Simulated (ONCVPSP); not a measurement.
# Debugging a pseudopotential input (mendelevium (Md), ONCVPSP 4.0.1)

Command:

```bash
oncvpsp.x < Md.dat > Md.out
```

Input:

```
# ATOM AND REFERENCE CONFIGURATION
# atsym  z   nc   nv     iexc    psfile
  Md 101.00   13    5  -102130      upf
#
#   n    l    f
    1    0    2.00
    2    0    2.00
    2    1    6.00
    3    0    2.00
    3    1    6.00
    3    2   10.00
    4    0    2.00
    4    1    6.00
    4    2   10.00
    4    3   14.00
    5    0    2.00
    5    1    6.00
    5    2   10.00
    5    3   12.00
    6    0    2.00
    6    1    6.00
    6    2    1.00
    7    0    2.00
#
# PSEUDOPOTENTIAL AND OPTIMIZATION
# lmax
    3
#
#   l,   rc,      ep,       ncon, nbas, qcut
    0    2.25    0.00    4    9    5.50
    1    1.95    0.00    4    9    7.60
    2    2.70    0.00    4    8    3.10
    3    1.05    0.00    4    7   11.80
#
# LOCAL POTENTIAL
# lloc, lpopt,  rc(5),   dvloc0
    4    0    1.05    1.00
#
# VANDERBILT-KLEINMAN-BYLANDER PROJECTORs
# l, nproj, debl
    0    2    3.90
    1    1    0.90
    2    2    1.60
    3    2    2.30
#
# MODEL CORE CHARGE
# icmod, fcfact, rcfact
    3    5.75    1.75
#
# LOG DERIVATIVE ANALYSIS
# epsh1, epsh2, depsh
   -4.00    5.00    0.02
#
# OUTPUT GRID
# rlmax, drl
    6.00    0.01
#
# TEST CONFIGURATIONS
# ncnf
    4
# nvcnf
#   n    l    f
    5
    5    3   13.00
    6    0    2.00
    6    1    6.00
    6    2    0.00
    7    0    2.00
#
    5
    5    3   13.00
    6    0    2.00
    6    1    6.00
    6    2    0.00
    7    0    1.00
#
    5
    5    3   13.00
    6    0    2.00
    6    1    6.00
    6    2    0.00
    7    0    0.00
#
    5
    5    3   12.00
    6    0    2.00
    6    1    6.00
    6    2    1.00
    7    0    1.00
#
```

This is an input that runs to its end, with one change: lpopt set to 0. The unchanged file is no sound one. Note: ghosts flagged at negative energy: s at -186.9 eV, p at -109.2 eV, d at -52.7 eV; no localised positive-energy state flagged. A true bound ghost makes a file unfit for plane-wave use.

**Question.** How does the run end?

**Answer.** The program refuses the input: "test_data: must have 1 <= lpopt <= 5".

```
ONCVPSP  (Optimized Norm-Conservinng Vanderbilt PSeudopotential)
scalar-relativistic version 4.0.1

test_data: must have 1 <= lpopt <= 5
ERROR: test_data found   1 ERROR; stopping
```
